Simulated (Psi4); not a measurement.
## Nuclear repulsion and electron count by hand

System: Cl₂Mg (SMILES [Cl][Mg][Cl]), singlet, geometry from GFN2-xTB (such geometries of metal compounds can be far from the true shape). Level: PBE/def2-SV(P) in Psi4. Sums are taken with unrounded values, so a last digit can differ.

Coordinates (Å):

```
atom         x         y         z
----  --------  --------  --------
Mg1    0.19400   0.27821   0.27282
Cl2    1.38743   0.24793  -1.48450
Cl3   -1.52437  -0.44432   1.29192
```

Work out the nuclear repulsion energy and the numbers of alpha and beta electrons.

In atomic units each pair adds Z_i Z_j / r_ij, with r in bohr (1 bohr = 0.529177 Å).
| pair | r (Å) | r (bohr) | Z_i Z_j | term (Eh) |
|---|---|---|---|---|
| Mg1-Cl2 | 2.1245 | 4.0147 | 204 | 50.8136 |
| Mg1-Cl3 | 2.1245 | 4.0147 | 204 | 50.8136 |
| Cl2-Cl3 | 4.0824 | 7.7147 | 289 | 37.4609 |
The sum is 139.0881 Eh; Psi4 gives 139.0881 Eh. The atomic numbers add up to 46, so at charge +0 there are 46 electrons; multiplicity 1 means 0 unpaired, so 23 alpha and 23 beta.
